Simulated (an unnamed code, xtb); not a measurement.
Pulling on the Ge1–H2 bond in BrGeH (SMILES [GeH][Br]) (multiplicity 1 held, fragments rigid). Energies count from the point at 1.603 Å.
Geometry at that point (charge 0, multiplicity 1):
| atom | x (Å) | y (Å) | z (Å) |
|---|---|---|---|
| Ge | -0.6857 | -0.5787 | 0.8219 |
| H | -1.7232 | -1.0732 | -0.2958 |
| Br | 0.6761 | 0.5597 | -0.7430 |

| level | energy at R = 5.130 Å (kcal/mol) | cost |
|---|---|---|
| GFN2-xTB | 89.44 | - |
| R-HF/cc-pVDZ | 144.48 | - |
| U-HF/cc-pVDZ | 48.91 | - |
| R-MP2/cc-pVDZ | 90.90 | - |
| U-MP2/cc-pVDZ | 62.61 | - |
| R-SCS-MP2/cc-pVDZ | 81.85 | - |
| U-SCS-MP2/cc-pVDZ | 64.82 | - |
| R-CCSD/cc-pVDZ | 74.65 | - |
| U-CCSD/cc-pVDZ | 65.76 | - |
| R-CCSD(T)/cc-pVDZ | 53.21 | - |
| U-CCSD(T)/cc-pVDZ | 65.98 | - |
| R-CCSDT/cc-pVDZ | 66.53 | - |
| R-CCSDT(Q)/cc-pVDZ | 66.03 | - |
| CASSCF(2,2)/cc-pVDZ | 60.76 | - |
| SC-NEVPT2 on CASSCF(2,2)/cc-pVDZ | 62.74 | ×1 |
| FIC-NEVPT4(SD) on CASSCF(2,2)/cc-pVDZ | 64.92 | ×1 |
| FIC-MRCISD on CASSCF(2,2)/cc-pVDZ | 65.55 | - |
| FIC-MRCISD+Q on CASSCF(2,2)/cc-pVDZ | 65.97 | ×1 |

The rows run from 48.91 (U-HF/cc-pVDZ) to 144.48 kcal/mol (R-HF/cc-pVDZ). In cc-pVDZ the value moves U-HF 48.91, U-MP2 62.61, U-CCSD 65.76, U-CCSD(T) 65.98, a shift of 17.06 from U-HF to U-CCSD(T). With the bond this far stretched, R-CCSD (74.65) ends too high and R-CCSD(T) (53.21) too low, which is a failure of these methods on a closed-shell reference and not the bond's true energy: R-CCSDT(Q), U-CCSD(T) and FIC-MRCISD+Q give 66.03, 65.98 and 65.97 kcal/mol in the same basis.

Restricted levels (R-, RO-) in cc, def2 and unpolarised 6-31G sets keep to the state of the molecule at rest. U- levels take the lowest unrestricted solution at each point, which mixes spins at long bonds. Active spaces are followed from a long bond inwards. Curves can end on different states.

Frozen-core correlation. Filled d and f shells under p-block atoms count as core.

Doubts at one or more of the structures used: a restricted determinant that unrestricted orbitals would lower (R-HF/cc-pVDZ, R-MP2/cc-pVDZ, R-SCS-MP2/cc-pVDZ, R-CCSD/cc-pVDZ, R-CCSD(T)/cc-pVDZ, R-CCSDT/cc-pVDZ, R-CCSDT(Q)/cc-pVDZ); a spin-contaminated determinant (U-HF/cc-pVDZ, U-MP2/cc-pVDZ, U-SCS-MP2/cc-pVDZ, U-CCSD/cc-pVDZ, U-CCSD(T)/cc-pVDZ); other coupled-cluster roots lie near (R-CCSD/cc-pVDZ, R-CCSD(T)/cc-pVDZ, R-CCSDT/cc-pVDZ, R-CCSDT(Q)/cc-pVDZ); T1 above 0.05 (R-CCSD/cc-pVDZ, R-CCSD(T)/cc-pVDZ, R-CCSDT/cc-pVDZ, R-CCSDT(Q)/cc-pVDZ).

The values were computed with the unnamed code with Gaussian orbitals; xtb for the GFN methods. Values without a source in brackets are computed. The GFN methods have no spin term and hold the electronic entropy of 300 K.

Costs are rough ratios of core time to FIC-MRCISD+Q on CASSCF(2,2)/cc-pVDZ (about 4 s over the structures, on one shared machine); a dash marks a level with no comparable run of its own.
